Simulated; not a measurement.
Results of a calculation; reference values are marked as such.
Species: neutral xenon. Configuration: [Xe]. Code: a radial shooting solver on a logarithmic mesh with Libxc functionals. Model: scalar-relativistic Kohn-Sham, BP86, spin-polarised, spherical densities, finite nucleus; Fermi nuclear charge, rms radius 4.7859 fm.

X-ray form factor f0, the Fourier transform of the density (f0(0) = 54):

sin(theta)/lambda (1/angstrom)  f0 (electrons)
0.05                                    52.923
0.1                                     50.147
0.15                                    46.624
0.2                                     43.126
0.25                                    39.996
0.3                                     37.265
0.4                                     32.664
0.5                                     28.777
0.6                                     25.471
0.8                                     20.620
1                                       17.574
1.25                                    14.857
1.5                                     12.463
2                                        8.535

Timing: the calculation behind this took 0.24 s of wall time on one thread (processor not recorded).
